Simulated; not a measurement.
Reactions of `[CH3][Nb]([NH2])([F])=[S]`.

Isolated molecules relaxed with PBE0-D4/def2-TZVP; ΔE leaves out vibrations. CCSD(T)/CBS adds triple-zeta CCSD(T) − MP2 to the extrapolated MP2 energy (def2 sets, frozen cores). This one scheme is used for every species. Elements past krypton have def2 core potentials. For Nb outer-core shells are correlated without core-valence functions, which leaves a few kJ/mol of doubt a bond. One conformer a species, not always the lowest.

(1) Order these by ΔE at CCSD(T)/CBS, lowest first. (Estimate.)
A. `[CH3][Nb]([NH2])([F])=[S]` + H₂O → `[CH3][Nb]([OH])([F])=[S]` + NH₃
B. `[CH3][Nb]([NH2])([F])=[S]` + H–F → `[CH3][Nb]([F])([F])=[S]` + NH₃
C. `[CH3][Nb]([NH2])([F])=[S]` + H₂O → `[NH2][Nb]([OH])([F])=[S]` + CH₄
D. `[CH3][Nb]([NH2])([F])=[S]` + HCl → `[NH2][Nb]([F])(=[S])[Cl]` + CH₄

Largest T1 diagnostic: 0.023, for `[CH3][Nb]([F])([F])=[S]`.

Results:

(1) D (-42.0 kcal/mol), C (-34.1 kcal/mol), B (-15.3 kcal/mol), A (-10.2 kcal/mol).

Wall times of runs on species here: PBE0-D4/def2-TZVP vibrational analysis (10 runs), 0.8 s to 1.8 min each. They ran on 2 to 4 threads of various AMD EPYC, Arm Neoverse and Intel Xeon processors (where recorded). Some shared hosts; development build.
